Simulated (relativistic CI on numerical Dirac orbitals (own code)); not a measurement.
Computed by Dirac-Coulomb-Breit CI, separate exchange-only KLI orbitals for each configuration, model QED (radiative potential, 1s self-energy scaled to tabulated hydrogen-like ionisation energies), unscaled Slater integrals (own radial code, finite nucleus).

CI space (outside the closed core [Kr] 4d10 4f14 5s2): 5p6.5d10.6s, 5p6.5d10.5f, 5p6.5d10.6p, 5p6.5d10.6d, 5p6.5d9.6s.5f, 5p6.5d10.6f, 5p6.5d9.6s2, 5p6.5d10.6g, 5p6.5d10.5g, 5p6.5d10.7s, 5p6.5d9.6s.5g, 5p6.5d9.6s.6p, 5p5.5d10.6s.5f, 5p6.5d10.7p, 5p6.5d10.7d, 5p6.5d9.6s.6d, 5p6.5d10.8s, 5p6.5d10.8p, 5p5.5d10.6s.5g. Double excitations out of closed p, d and f shells are left out; levels of such configurations are missing from the list, as are those of other unlisted configurations, and high levels can miss mixing partners.

At this charge transitions that keep the count of f electrons are usually good to a few per cent. Levels that differ in their count of f electrons can be misplaced by several ten thousand cm⁻¹, since the correlation energy of f electrons is missing or only estimated; rates across such gaps can be off by orders of magnitude.

Outline of the computed level scheme of Cf XX. Lowest level of each configuration: 5p6.5d10.6s 2S_1/2 at 0.000 eV; 5p6.5d10.5f 2F°_5/2 at 20.355 eV; 5p6.5d10.6p 2P°_1/2 at 30.671 eV; 5p6.5d10.6d 2D_3/2 at 107.310 eV; 5p6.5d9.6s2 2D_5/2 at 118.903 eV; 5p6.5d9.6s.5f 4P°_1/2 at 130.519 eV; 5p6.5d9.6s.6p 4P°_5/2 at 145.117 eV; 5p6.5d10.5g 2G_9/2 at 148.610 eV; 5p6.5d10.7s 2S_1/2 at 151.935 eV.

Some strong electric-dipole decays among the lowest 45 levels: 5p6.5d10.5g 2G_7/2 → 5p6.5d10.5f 2F°_5/2 (6.9e+11 s⁻¹); 5p6.5d10.5g 2G_9/2 → 5p6.5d10.5f 2F°_7/2 (6.9e+11 s⁻¹); 5p6.5d10.7s 2S_1/2 → 5p6.5d10.6p 2P°_3/2 (2.4e+11 s⁻¹); 5p6.5d10.6d 2D_3/2 → 5p6.5d10.6p 2P°_1/2 (1.9e+11 s⁻¹); 5p6.5d9.6s.5f 4D°_1/2 → 5p6.5d10.6s 2S_1/2 (1.1e+11 s⁻¹); 5p6.5d9.6s.5f 4D°_3/2 → 5p6.5d10.6s 2S_1/2 (1.0e+11 s⁻¹); 5p6.5d10.7s 2S_1/2 → 5p6.5d10.6p 2P°_1/2 (9.9e+10 s⁻¹); 5p6.5d10.6d 2D_5/2 → 5p6.5d10.6p 2P°_3/2 (9.4e+10 s⁻¹).

LS names give the leading component of a level, which can be under half, so a name can repeat, a term be missing and a line seem to break the LS rules.

Run time: the calculation behind this took 2.7 s (wall time) on one thread of Intel Xeon Platinum 8375C (Ice Lake). The host was shared with other jobs, which can slow a run.
